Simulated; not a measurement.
C2H4FNSi can be A, `FC1=C([SiH3])N1`, or B, `FC1=C[SiH2]N1`.

Gas-phase electronic energies from the program, PBE0-D4/def2-TZVP geometries. CCSD(T)/CBS adds triple-zeta CCSD(T) − MP2 to the extrapolated MP2 energy (def2 sets, frozen cores). DFT in def2-TZVPP. B3LYP here is the variant with VWN-RPA as its local correlation; programs differ in this.

A:

Z-matrix (Å, degrees):
```
Si
C 1 1.821
H 1 1.484 2 107.6
H 1 1.484 2 109.9 3 -120.5
H 1 1.484 2 109.7 3 119.6
C 2 1.279 1 167.5 3 45.1
N 2 1.683 1 134.1 3 167.7
F 6 1.296 2 148.1 1 -46.0
H 7 1.024 2 108.0 1 92.6
```

B:

```xyz
9

F    -2.224    0.604    0.502
C    -0.948    0.340    0.271
C     0.078    1.187    0.068
Si    1.058   -0.336   -0.197
N    -0.542   -0.989    0.271
H     0.103    2.258    0.169
H     1.440   -0.703   -1.584
H     2.147   -0.710    0.737
H    -1.112   -1.651   -0.236
```

Q: Which isomer does CCSD(T)/CBS put lower? Give the gap. (Best estimate.)

A: the program gave: B, by 296.7 kJ/mol.

Q: Give E(B) − E(A) in kJ/mol with BLYP-D4, CCSD(T)/def2-TZVPP, r2SCAN-D4, PBE-D4, MP2/def2-TZVPP, CCSD(T)/def2-SVP, B3LYP. (An estimate is asked.)

A: Computed: BLYP-D4 -268.8, CCSD(T)/def2-TZVPP -292.1, r2SCAN-D4 -296.0, PBE-D4 -281.5, MP2/def2-TZVPP -298.9, CCSD(T)/def2-SVP -277.0, B3LYP -283.7. None reverses the order clearly.

Q: Does the order hold for the free energy at 298.15 K (harmonic terms from PBE0-D4)? (An estimate is asked.)

A: Computed: Yes: G(B) − G(A) = -278.4 kJ/mol.

Largest T1 diagnostic: 0.014.

From BLYP to BHLYP (50 % exact exchange), in def2-TZVPP and without D4, E(B) − E(A) moves by −41.5 kJ/mol. Leaving LDA and LC-ωPBE aside and taking each functional with its dispersion term where it has one, the values, not all of them listed here, spread over 41.9 kJ/mol, from PBE-QIDH to BLYP-D4. LDA lies −27.2 kJ/mol from PBE without D4.

Wall times of runs on species here (9 atoms): BLYP-D4/def2-TZVPP single point (2 runs), 2.8 to 3.1 s each; PBE-D4/def2-TZVPP single point (2 runs), 3.5 to 3.6 s each; PBE0-D4/def2-TZVPP single point (2 runs), 3.7 s each; r2SCAN-D4/def2-TZVPP single point (2 runs), 7 s each; PBE0-D4/def2-TZVP relaxation (2 runs), 37 to 69 s each; PBE0-D4/def2-TZVP vibrational analysis (2 runs), 3 min each. They ran on 2 threads of Arm Neoverse V1. The hosts were shared, and the program was a development build.
